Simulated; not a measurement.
U V, configuration [Rn] 5f2.

Calculated with a radial shooting solver on a logarithmic mesh with Libxc functionals: Dirac Kohn-Sham, BLYP, spin-unpolarised, spherical densities, point nucleus; open shells are shared between the two j in proportion to 2j + 1.

Energy parts (hartree):
total: -28081.6428
kinetic: 34468.5875
electron-nucleus: -72417.9438
Hartree: 10346.4883
exchange-correlation: -478.7748

Orbitals (lengths in bohr, moments of r in powers of bohr; r(90%) holds 90 % of the orbital's charge):
orbital      occ.  eigenvalue (hartree)      <r^2>  r(90%)   <1/r>
1s1/2           2             -4258.625  0.0002613  0.0253   123.1
2s1/2           2             -796.4566   0.003852  0.0894   31.09
2p1/2           2             -767.8545   0.002656  0.0775   30.97
2p3/2           4             -627.0776   0.003822  0.0910   22.79
3s1/2           2             -202.0887    0.02492   0.217   11.30
3p1/2           2             -189.1339    0.02240   0.209   11.19
3p3/2           4             -156.6965    0.02853   0.235   9.030
3d3/2           4             -136.2637    0.02141   0.210   8.934
3d5/2           6             -129.6870    0.02304   0.217   8.498
4s1/2           2             -52.53181     0.1157   0.458   4.842
4p1/2           2             -46.70484     0.1154   0.462   4.726
4p3/2           4             -38.24684     0.1431   0.513   3.982
4d3/2           4             -28.99104     0.1425   0.521   3.802
4d5/2           6             -27.43675     0.1513   0.537   3.649
4f5/2           6             -15.27478     0.1452   0.546   3.382
4f7/2           8             -14.86986     0.1496   0.554   3.325
5s1/2           2             -12.75880     0.4975   0.942   2.148
5p1/2           2             -10.49875     0.5411   0.988   2.035
5p3/2           4              -8.49192     0.6703    1.10   1.760
5d3/2           4              -5.18823     0.8491    1.26   1.539
5d5/2           6              -4.88929     0.9041    1.30   1.483
5f5/2    0.857143              -1.46397      2.073    2.07  0.9924
5f7/2     1.14286              -1.42820      2.159    2.12  0.9718
6s1/2           2              -3.07365      2.325    2.04  0.9239
6p1/2           2              -2.39665      2.838    2.27  0.8283
6p3/2           4              -2.03304      3.576    2.55  0.7219
6d3/2           0              -1.21952      6.099    3.38  0.5450
6d5/2           0              -1.18225      6.466    3.47  0.5276
7s1/2           0              -1.12611      10.36    4.26  0.4200
7p1/2           0              -0.93195      12.96    4.77  0.3757
7p3/2           0              -0.84626      15.31    5.18  0.3449

The highest occupied level is 5f7/2 at -38.863 eV. The density falls to 0.001 e/bohr^3 at r = 3.45 bohr.

Run time: the calculation behind this took 0.32 s on one thread (processor not recorded).
